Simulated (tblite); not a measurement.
A tight-binding relaxation on `CB(C)N[Si@@H]1CC=N1`.

Computed with GFN2-xTB geometry optimisation, gas phase (tblite 0.8.0). Start geometry: from a force field or distance geometry. The input is one job of a driver script: a line of settings, then coordinates in Å.

Command:
```bash
OMP_NUM_THREADS=1 python probes_run.py task.json out
```

Input:
```
{"job": {"kind": "relax", "xc": "GFN2-xTB", "basis": "xTB"}, "charge": 0, "multiplicity": 1}
C     -1.622600     1.359000    -0.376900
B     -1.244000    -0.177700    -0.216300
C     -2.365000    -1.239800    -0.512100
N     -0.252900    -0.526000     0.887200
Si     1.287600     0.368900     0.749300
C      2.251800     0.115900    -0.753700
C      3.170900    -0.639700     0.040900
N      2.641900    -0.561400     1.143200
H     -0.905700     1.999700     0.186600
H     -2.653200     1.455000     0.066700
H     -1.652800     1.664700    -1.431100
H     -2.392600    -2.060600     0.207500
H     -3.343900    -0.710700    -0.570800
H     -2.157200    -1.697900    -1.518700
H     -0.673200    -0.436400     1.843600
H      1.208500     1.750400     1.294800
H      1.802200    -0.489900    -1.576800
H      2.766900     1.002900    -1.209900
H      4.123400    -1.166900    -0.245700
```

Output:
```
step      E/eV     max force
  0    -623.12262    8.043
  1    -623.90979    4.901
  2    -624.22336    1.322
  3    -624.34796    1.112
  4    -624.42037    0.556
  5    -624.45697    0.587
  6    -624.49399    0.615
  7    -624.54748    0.652
  8    -624.61380    0.949
  9    -624.69797    1.121
... (156 lines left out)
166    -625.31030    0.012
167    -625.31034    0.014
168    -625.31040    0.021
169    -625.31046    0.025
170    -625.31051    0.020
171    -625.31052    0.032
172    -625.31058    0.020
173    -625.31060    0.015
174    -625.31065    0.012
175    -625.31066    0.008
```

«max force» is the largest atomic force in eV/Å.

Question: From which step on does the largest force stay under 0.1 eV/Å, and how much energy is left to gain from there?

Answer: From step 128 (0.031 eV/Å), 6.0 meV above the end.

Summary of the converged run: energy lowered by 50.5 kcal/mol over 175 steps; largest atomic force 0.008 eV/Å at the end.

Question: Give the final coordinates.

Answer: 0.666 Å rms from the input after alignment:
```
atom  x, y, z in Å
C1    -1.5830    1.3018   -0.6627
B2    -1.4695   -0.1698   -0.0913
C3    -2.6952   -1.1725   -0.1660
N4    -0.2553   -0.5886    0.4796
Si5    1.2108    0.2926    0.7425
C6     2.5094    0.4488   -0.6787
C7     3.2491   -0.5077    0.1972
N8     2.5500   -0.7976    1.2245
H9    -0.6269    1.6878   -1.0078
H10   -1.9300    1.9749    0.1205
H11   -2.2955    1.3829   -1.4803
H12   -2.6363   -1.9813    0.5593
H13   -3.6480   -0.6672   -0.0257
H14   -2.7367   -1.6342   -1.1523
H15   -0.2224   -1.5360    0.8309
H16    1.0364    1.4768    1.5740
H17    2.2712    0.0292   -1.6540
H18    3.0281    1.3934   -0.8269
H19    4.2341   -0.9242    0.0250
```

Question: How long does this job take on an Arm Neoverse V1 with one thread, shared host with 32 logical CPUs at a one-minute load of 29?

Answer: About 1.4 s.
Labels such as C1 count atoms from 1, the log's own numbers from 0.
